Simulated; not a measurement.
Results of a calculation; reference values are marked as such.
Fr56+, configuration [Ar] 3d10 4s2 4p1.

Code: a radial shooting solver on a logarithmic mesh with Libxc functionals. Model: Dirac Kohn-Sham, BLYP, spin-unpolarised, spherical densities, finite nucleus; open shells are shared between the two j in proportion to 2j + 1; Fermi nuclear charge, rms radius 5.6951 fm.

Energy parts (hartree):
| part | energy |
|---|---|
| total | -21804.6133 |
| kinetic | 26371.1730 |
| electron-nucleus | -51593.1092 |
| Hartree | 3724.9743 |
| exchange-correlation | -307.6514 |

Orbitals (lengths in bohr, moments of r in powers of bohr; <r^-3> diverges for s and p1/2; r(90%) holds 90 % of the orbital's charge):
| orbital | occ. | eigenvalue (hartree) | r(90%) | <r^-3> | <r^4> | small-component weight |
|---|---|---|---|---|---|---|
| 1s1/2 | 2 | -3835.827 | 0.0273 | - | 2.626e-07 | 1.12e-01 |
| 2s1/2 | 2 | -797.1670 | 0.0967 | - | 0.00003628 | 2.62e-02 |
| 2p1/2 | 2 | -772.7338 | 0.0841 | - | 0.00002101 | 2.63e-02 |
| 2p3/2 | 4 | -665.3328 | 0.0966 | 29030 | 0.00003639 | 2.27e-02 |
| 3s1/2 | 2 | -279.4752 | 0.231 | - | 0.001202 | 9.23e-03 |
| 3p1/2 | 2 | -268.6352 | 0.222 | - | 0.001018 | 9.17e-03 |
| 3p3/2 | 4 | -243.1997 | 0.244 | 7381 | 0.001485 | 8.18e-03 |
| 3d3/2 | 4 | -226.1020 | 0.218 | 1310 | 0.0009264 | 8.02e-03 |
| 3d5/2 | 6 | -220.7072 | 0.224 | 1041 | 0.001033 | 7.76e-03 |
| 4s1/2 | 2 | -137.4239 | 0.440 | - | 0.01641 | 4.23e-03 |
| 4p1/2 | 0.333333 | -132.6720 | 0.437 | - | 0.01580 | 4.16e-03 |
| 4p3/2 | 0.666667 | -123.8571 | 0.467 | 2650 | 0.02076 | 3.85e-03 |
| 4d3/2 | 0 | -116.6279 | 0.455 | 470.9 | 0.01825 | 3.69e-03 |
| 4d5/2 | 0 | -114.7369 | 0.463 | 369.9 | 0.01961 | 3.61e-03 |
| 5s1/2 | 0 | -81.93404 | 0.726 | - | 0.1253 | 2.37e-03 |
| 5p1/2 | 0 | -79.60509 | 0.729 | - | 0.1262 | 2.33e-03 |
| 5p3/2 | 0 | -75.61793 | 0.768 | 1215 | 0.1564 | 2.19e-03 |

The highest occupied level is 4p3/2 at -3370.3 eV. The electron density at the nucleus is 4.095e+06 e/bohr^3. Summed over all electrons, <r^2> = 0.8401 bohr^2, which gives a Langevin (diamagnetic) susceptibility term of -0.665 x 10^-6 cm^3/mol.

The calculation behind this needed 0.09 s (wall time) on one thread of Arm Neoverse V2. The host was shared with other jobs.
